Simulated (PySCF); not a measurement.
Isomers of C3H10Ge. Level of theory: PBE0-D3(BJ)/def2-SVP geometry optimisation, gas phase in PySCF 2.14.0. One conformer each; no zero-point energy, no entropy. No frequencies were run at this level. Point groups hold within 0.08 Å.

**Question.** Order them by energy at this level, lowest first, and give relative energies in kJ/mol.
A. `[H][Ge]([H])([CH3])[CH2]C` (GeH2MeEt)
B. Ge(iPr)H3 (`[H][Ge]([H])([H])[CH](C)C`)
C. `[CH3:1][CH2:2][CH2:3][GeH3:4]` with C1–C2–C3–Ge4 63°
D. `[CH3][GeH]([CH3])[CH3]`

**Answer.** D (0.0), A (32.7), C (54.5), B (56.3).

Neighbours about 10 kJ/mol apart or less (CC[CH2][GeH3] and [H][Ge]([H])([H])[CH](C)C) can change places with a better method, another conformer or zero-point energy.

```tsv
SMILES	E (Eh)	E rel (kJ/mol)	dipole (D)	point group	A, B, C (MHz)
[CH3][GeH]([CH3])[CH3]	-2196.60198	0.0	0.55	–	4752, 4742, 2924
[H][Ge]([H])([CH3])[CH2]C	-2196.58954	32.7	0.78	near Cs	11705, 2445, 2160
CC[CH2][GeH3]	-2196.58121	54.5	0.89	C1	9891, 2153, 1927
[H][Ge]([H])([H])[CH](C)C	-2196.58052	56.3	0.84	Cs	7334, 2751, 2189
```

Cost: 4 timed runs behind this (PBE0-D3(BJ)/def2-SVP geometry optimisation; inputs of 14 atoms) needed 21 to 81 s of wall time each, on one thread of Arm Neoverse V1 or Intel Xeon at 2.5 GHz (where recorded). Some hosts were shared with other jobs.
